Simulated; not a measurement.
Input:
A basis named .json is the Basis Set Exchange file of that set.

Input:
```yaml
crystal:
  periodic: [false, false, false]
  atoms:
    - {symbol: Cu, position_ang: [-0.00000000, -0.00000000, -0.05354870]}
    - {symbol: H, position_ang: [0.00000000, 0.00000000, 1.55291225]}
basis:
  gaussian:
    orbitals: def2-QZVPPD.json
total_charge: -1
magnetization: {spin_polarized: true, initial_magnetization: 1}
correlation: {method: ccsd_t, electrons: outside_noble_gas}
```

Problem. What final total energy does it print?

Solution. -1640.04110 Eh (CCSD(T)/def2-QZVPPD). The basis has 133 functions.

The spin state was set by rule; other spins were not relaxed.
